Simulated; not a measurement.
The gradient vanishes at this geometry of GeH6, reached from a start meant as GeH6.

```xyz
7

Ge     0.2715     0.4700     0.0000
H      1.2934    -0.0865     1.1576
H     -0.7214     1.0770     1.1575
H     -0.7078    -1.2255     0.3908
H      1.2934    -0.0865    -1.1576
H     -0.7214     1.0770    -1.1575
H     -0.7078    -1.2255    -0.3908
```
Charge 0, spin multiplicity 1.

Q: Is this stationary point a minimum or a saddle point for PBE/def2-TZVP, restricted? Give the evidence from the Hessian.

A: Saddle of order 2, 1370i, 133i cm⁻¹. Harmonic wavenumbers (cm⁻¹): 1370i, 133i, 282, 410, 622, 802, 992, 1000, 1024, 1250, 1454, 1645 (the lowest ones). The lowest imaginary mode moves mainly H2, H5, H6, H3. Stepping along it and relaxing lowers the energy by 3.72 eV: the bonds are kept (pieces GeH4 + H2), in a shape that is tetrahedral, and the point group is then C2v (saddle of order 1 or more (56i, 19i cm⁻¹; values under 40i may be noise)). Further pushes lead 0.002 eV lower still, to a very flat minimum (lowest mode 8i cm⁻¹; its symmetry is not resolved) (complex of GeH4 + H2 (closest contact H···H 2.9 Å), [GeH4].[H][H]; Cs). At the end point: Distances between the pieces and their soft modes are only loosely converged.
